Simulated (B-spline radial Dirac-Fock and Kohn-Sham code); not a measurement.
Electron momentum distribution of Bk³³⁺: Compton profiles

System: berkelium as Bk³³⁺ in the configuration [Kr] 4d10 4f14 5s2 5p2.

Calculated with an atomic code on a B-spline grid, using the impulse approximation on configuration-average Dirac-Fock orbitals. pz is in atomic units of momentum; subshell profiles are per electron, for a selection of subshells; open shells are spread over both j values by their weights.

```tsv
pz	J total	J 2p1/2	J 2p3/2	J 4f7/2	J 5p3/2
0	3.045	0.0117	0.0143	0.0417	0.128
0.3	3.037	0.0117	0.0143	0.0417	0.128
0.4	3.031	0.0117	0.0143	0.0417	0.128
0.5	3.024	0.0117	0.0143	0.0417	0.128
0.6	3.014	0.0117	0.0143	0.0417	0.128
0.8	2.991	0.0117	0.0143	0.0417	0.127
1	2.963	0.0117	0.0143	0.0417	0.126
1.2	2.929	0.0117	0.0143	0.0417	0.125
1.4	2.890	0.0117	0.0143	0.0417	0.122
1.6	2.848	0.0117	0.0143	0.0417	0.119
1.8	2.803	0.0117	0.0143	0.0417	0.114
2	2.756	0.0117	0.0143	0.0417	0.108
2.5	2.635	0.0117	0.0143	0.0417	0.0906
3	2.517	0.0117	0.0143	0.0417	0.0698
4	2.305	0.0117	0.0143	0.0415	0.0341
5	2.116	0.0117	0.0143	0.0408	0.0177
7	1.707	0.0117	0.0142	0.0369	0.0145
10	1.116	0.0116	0.0140	0.0254	0.00521
15	0.5763	0.0112	0.0132	0.00906	0.00174
20	0.3320	0.0104	0.0117	0.00270	0.000997
30	0.1357	0.00792	0.00779	0.000243	0.000135
40	0.06628	0.00530	0.00440	2.79e-05	0.000117
60	0.02212	0.00201	0.00118	< 1e-6	4.35e-05
100	0.005439	0.000317	0.000102	< 1e-6	3.57e-06
```

J(0) = 3.045. The 5s1/2 subshell gives the largest part, 12 %.

Mean momentum ⟨p⟩ by subshell (a.u.): 1s1/2 124, 2s1/2 43.9, 2p1/2 56.7, 2p3/2 44.0, 3s1/2 21.6, 3p1/2 25.6, 3p3/2 21.9, 3d3/2 26.2, 3d5/2 25.2, 4s1/2 11.7, 4p1/2 13.2, 4p3/2 11.7, 4d3/2 13.2, 4d5/2 12.8, 4f5/2 14.2, 4f7/2 14.0, 5s1/2 6.84, 5p1/2 7.45, 5p3/2 6.87.
